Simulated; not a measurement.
Results of a calculation; reference values are marked as such.
All-electron atom: Bk86+ in [Ne] 4f1 (not the ground configuration). Level of theory: scalar-relativistic Kohn-Sham, r2SCAN, spin-polarised, spherical densities, finite nucleus; open shells are filled with parallel spins first (spin-orbit coupling, left out, can overturn this in heavy ions); meta-GGA in the generalised Kohn-Sham scheme; Fermi nuclear charge, rms radius 5.82 fm (estimated from 0.836 A^(1/3) + 0.57 fm) (a radial shooting solver on a logarithmic mesh with Libxc functionals).

Unscreened Slater integrals over Kohn-Sham orbitals (cm^-1). They are taken over the spin-up orbitals.

| integral | value |
|---|---|
| F0(4f,4f) | 975860 |
| F2(4f,4f) | 544080 |
| F4(4f,4f) | 362780 |
| F6(4f,4f) | 268140 |
| F0(4f,2p) | 1215300 |
| F2(4f,2p) | 155010 |
| G2(4f,2p) | 39204 |
| G4(4f,2p) | 25426 |
| F0(4f,2s) | 1215200 |
| G3(4f,2s) | 33467 |
| F0(4f,1s) | 1217900 |
| G3(4f,1s) | 99.377 |
| F0(2p,2p) | 4074300 |
| F2(2p,2p) | 1911900 |
| F0(2p,2s) | 3908200 |
| G1(2p,2s) | 2285900 |
| F0(2p,1s) | 5594300 |
| G1(2p,1s) | 1044900 |
| F0(2s,2s) | 3818100 |
| F0(2s,1s) | 5489900 |
| G0(2s,1s) | 608190 |
| F0(1s,1s) | 1.6826e+07 |

Derived for the open shells (J is the average intra-shell exchange parameter used in DFT+U). 4f: F4/F2 = 0.667, F6/F2 = 0.493, J = (286 F2 + 195 F4 + 250 F6)/6435 = 45590 cm^-1.

Run time: the run behind this took 0.08 s on one thread (processor not recorded).
